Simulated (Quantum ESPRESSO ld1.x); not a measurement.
All-electron atom: Cf16+ in [Hg] 5f2 (the NIST ground configuration).

All-electron calculation, scalar-relativistic Kohn-Sham, revPBE, spin-unpolarised, spherical densities, point nucleus. Program: ld1.x of Quantum ESPRESSO 7.5.

Energy parts (hartree):
total: -32872.292
kinetic: 39949.004
electron-nucleus: -83441.217
Hartree: 11138.410
exchange-correlation: -518.489

Orbitals (lengths in bohr, moments of r in powers of bohr; r(max) is where P^2 peaks):
orbital	occ.	eigenvalue (hartree)	r(max)
1s	2	-5003.67	0.007183
2s	2	-968.341	0.04360
2p	6	-785.829	0.03807
3s	2	-258.040	0.1240
3p	6	-208.175	0.1286
3d	10	-169.449	0.1055
4s	2	-76.5833	0.2752
4p	6	-60.3361	0.2976
4d	10	-45.5785	0.3000
4f	14	-30.4942	0.2571
5s	2	-26.0497	0.5604
5p	6	-20.7649	0.6242
5d	10	-15.5708	0.6894
6s	2	-11.7191	1.083
5f	2	-10.5012	0.7848
6p	0	-9.87906	1.224
7s	0	-6.79417	1.888

The highest occupied level is 5f at -285.75 eV. Summed over all electrons, <r^2> = 18.15 bohr^2, which gives a Langevin (diamagnetic) susceptibility term of -14.4 x 10^-6 cm^3/mol. For comparison, the ionisation energy in NIST's Atomic Spectra Database is 310 eV (theoretical). In exact Kohn-Sham theory the highest level is minus the ionisation energy, but local and semilocal functionals leave it too shallow, through self-interaction and a potential that decays too fast; potentials with the right tail come closer.

Run on one thread of a shared host, so times are rough (Intel(R) Xeon(R) Processor @ 2.60GHz): 0.78 s of CPU time, 0.8 s wall, 35 iterations on 2149 mesh points.

Beside tabulated values, note that spin-unpolarised runs miss the spin-polarisation part of the exchange energy of open shells, and scalar-relativistic runs lack spin-orbit coupling.
